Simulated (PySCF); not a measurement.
Level of theory: PBE-D3(BJ)/def2-TZVP // PBE0-D4/def2-SVP (PySCF). All species are isolated molecules in the gas phase. One relaxed conformer stands for a flexible species; it need not be the lowest. Excitations are Tamm–Dancoff values on a coarser integration grid. The basis has no diffuse functions, so Rydberg states are missing or too high.

Reference species: [In(H)3(CO)] (neutral, multiplicity 1).

```yaml
HOMO: -6.78 eV
S1 excitation (TDA): 3.79 eV
S1 oscillator strength: 0.000
HOMO–LUMO gap: 3.79 eV
```

Changed species: [In(H)3(S(CH3)2)] (adduct with S(CH3)2; the reference has adduct with CO).

Problem. Predict the effect on the HOMO, S1 excitation (TDA), S1 oscillator strength and HOMO–LUMO gap.

Solution. the HOMO rises by 0.53 eV, to -6.25 eV; the S1 excitation (TDA) rises by 1.63 eV, to 5.42 eV; the S1 oscillator strength hardly moves; the HOMO–LUMO gap goes up by 1.50 eV, to 5.29 eV.
